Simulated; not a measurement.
`C=CCOC(F)(F)F`, charge 0, multiplicity 1.

**Question.** Give a relaxed structure at PBE0-D4/def2-TZVP. (Best estimate.)

**Answer.** Computed: 
```xyz
13

C    -2.048    0.094    0.407
C    -0.849   -0.218    0.871
C     0.349    0.646    0.678
O     1.503   -0.070    0.204
C     1.500   -0.469   -1.071
F     1.191    0.519   -1.924
F     2.716   -0.906   -1.367
F     0.637   -1.464   -1.312
H    -2.210    0.989   -0.186
H    -2.913   -0.529    0.603
H    -0.697   -1.123    1.453
H     0.132    1.481    0.009
H     0.689    1.050    1.633
```
This is one stationary point; other conformers may exist.

Wall time of a run on this molecule (13 atoms): PBE0-D4/def2-TZVP relaxation, 31 s. It ran on one NVIDIA H100 GPU, with 2 threads of AMD EPYC 7R13. The host and GPU were shared, so the time is rough. The program was a development build.
